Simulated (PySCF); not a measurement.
PySCF was given this input:
```python
from pyscf import gto, scf, dft, solvent

mol = gto.Mole()
mol.atom = '''
    B     0.20544647    0.40075976    0.18387535
    C    -0.63979262   -0.44908005   -0.82976171
    C    -0.84183554   -1.75547161   -0.72124392
    H    -1.08750887    0.06780248   -1.67292368
    H    -1.42810333   -2.32149225   -1.42991627
    H    -0.41713718   -2.30955832    0.09933080
    O     0.78973301   -0.21734509    1.24427735
    H     1.28924768    0.35885703    1.82145901
    N     0.34293383    1.78579513   -0.02371383
    H     0.86562909    2.39968142    0.57803518
    H    -0.07799153    2.26641576   -0.79754988
'''
mol.basis = '6-31g'
mol.verbose = 4
mol.build()

mf = dft.RKS(mol)
mf.xc = 'pbe0'
mf.kernel()
```

Problem. Estimate the total energy that PBE0/6-31G run with PySCF returns for this input.

Solution. -234.3811 Eh

Problem. What number of basis functions does PBE0/6-31G give?

Solution. 57

Problem. Estimate the Mulliken (on the basis functions themselves) charges in atom order that PBE0/6-31G returns for this input.

Solution. B1 0.67, C2 -0.28, C3 -0.35, H4 0.13, H5 0.15, H6 0.18, O7 -0.63, H8 0.37, N9 -0.87, H10 0.31, H11 0.33

Problem. Predict the HOMO energy from PBE0/6-31G.

Solution. -7.07 eV
